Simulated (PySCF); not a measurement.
## Dipole moment and polarisability of `C[C@@H]1[SiH2][C@@H]1F`

Species: C3H7FSi.
Structure used (PBE0-D3(BJ)/def2-SVP), in Å, numbered top down from 1:
```xyz
12
C3H7FSi angstrom
C      1.3460   -0.3963    0.6049
C      0.3720    0.0225   -0.4735
Si    -1.0342    1.2146   -0.1029
C     -1.0108   -0.6288   -0.4785
F     -1.2420   -1.5430    0.5092
H      0.8747   -0.4132    1.5984
H      2.1999    0.2952    0.6493
H      1.7351   -1.4100    0.4141
H      0.8197    0.0825   -1.4747
H     -1.2026    1.6155    1.3149
H     -1.5149    2.1765   -1.1269
H     -1.3633   -1.0012   -1.4500
```

Level: CAM-B3LYP/def2-SVPD (PySCF), static field, nuclei fixed, core orbitals frozen in the response. The polarisability tensor in these axes (au):

```
x   65.56 -8.28  2.05
y   -8.28 70.66  0.23
z    2.05  0.23 58.56
```

**Question.** Diagonalise the tensor; give its mean and Δα, where Δα² is half the sum of the squared differences of the eigenvalues.

**Answer.** Principal values 57.13, 60.83 and 76.83 au; mean 64.93 au = 9.62 Å³ = 10.71 × 10⁻⁴⁰ C²·m²/J; Δα = 18.14 au (28 % of the mean).

**Question.** What is the dipole moment, and where does it point?

**Answer.** (0.64, 1.42, -1.06) D, 1.88 D in size, pointing from the negative to the positive side. Measured along this direction, the outermost atoms are F5 at the negative end and H11 at the positive end.

**Question.** What molar refraction does this α imply?

**Answer.** Lorentz–Lorenz: R = (4π/3)N_A α = 2.5225 cm³/(mol·Å³) × 9.62 Å³ = 24.3 cm³/mol, in the limit of long wavelengths.

**Question.** Give the principal axes and the span of the nuclei along them.

**Answer.** Largest value along (-0.60, 0.80, -0.06), where the nuclei span 4.90 Å; middle along (0.61, 0.50, 0.61), 4.12 Å; least along (-0.52, -0.33, 0.79), 3.17 Å. The response follows the extents in order.

**Question.** Orientational against electronic polarisability at 500 K (dilute gas, rigid molecules)?

**Answer.** In Gaussian units μ²/3kT = 17.10 Å³ against 9.62 Å³, a ratio of 1.78; the Debye molar polarisation (4π/3)N_A(α + μ²/3kT) is 67.4 cm³/mol, leaving out the vibrational part.

**Question.** In TDDFT the mean static polarisability is Σ f/ω² over all singlet excitations (ω in hartree). How much of it do the 10 lowest give? Their energies (eV) and oscillator strengths: 6.01, 0.0024; 6.24, 0.1857; 6.45, 0.0027; 6.83, 0.0130; 6.98, 0.0204; 7.21, 0.0028; 7.44, 0.0254; 7.63, 0.0365; 7.85, 0.0031; 8.07, 0.0158.

**Answer.** They add up to 5.21 au, 8.0 % of the 64.93 au; the largest single term is 3.54 au, from the state at 6.24 eV. Terms in order: 0.05, 3.54, 0.05, 0.21, 0.31, 0.04, 0.34, 0.46, 0.04, 0.18 au. Higher excitations give the rest. The strengths listed sum to 0.308.

Geometry: PBE0-D3(BJ)/def2-SVP; no solvent, vibrations or thermal averaging.

Timing: the TDDFT CAM-B3LYP/def2-SVPD run behind this (12 atoms in its input) took 32 s on one thread (processor not recorded).
